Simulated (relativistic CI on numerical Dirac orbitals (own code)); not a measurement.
# Bk63+: q coefficients and field-shift factors

These numbers are calculated, not measured: Dirac-Coulomb-Breit CI, KLI orbitals optimised for each configuration, derivatives by finite differences, unscaled Slater integrals, QED left out (own radial code, finite nucleus).

Configurations in the expansion (outside the closed core [Ar] 3d10): 4s2 4p4, 4s2 4p3 4d, 4s 4p5, 4s2 4p2 4d2, 4p6, 4s2 4p3 4f, 4s 4p4 4d, 4s2 4p2 4f2. Levels of other configurations are missing.

With x = (α/α₀)² − 1 an excitation energy changes as ω = ω₀ + qx; K = 2q/ω₀ is the relative enhancement. Terms are leading LS components, so labels can repeat. The field-shift factor is F = δν/δ⟨r²⟩ for the transition from the lowest level.

Lowest level 4s2 4p4 3P_2.

```csv
Level,ω₀ (cm⁻¹),q (cm⁻¹),K,F (GHz/fm²)
4s2 4p4 1S_0,107888,4742,0.0879,7.55
4s2 4p3 4d 3D°_2,1960620,132900,0.136,124
4s2 4p3 4d 3P°_0,1999104,134800,0.135,131
4s2 4p3 4d 3D°_1,2010410,143000,0.142,88.1
4s2 4p3 4d 3F°_3,2012015,136300,0.135,134
4s2 4p3 4d 3F°_4,2637890,819800,0.622,201
4s2 4p3 4d 3D°_2,2699525,849200,0.629,91.6
4s2 4p3 4d 3D°_3,2826788,841700,0.596,187
4s2 4p3 4d 3D°_1,2874594,846700,0.589,167
4s2 4p4 3P_1,3286474,4.82e+06,2.93,-3280
4s2 4p4 1D_2,3336774,4.809e+06,2.88,-3280
4s2 4p2 4d2 3F_2,3925147,293400,0.149,171
4s2 4p2 4d2 3P_0,4037990,302400,0.15,167
```

At this charge energies of transitions that change n are usually good to better than 1 %, and those within a shell (Δn = 0) to a few per cent.
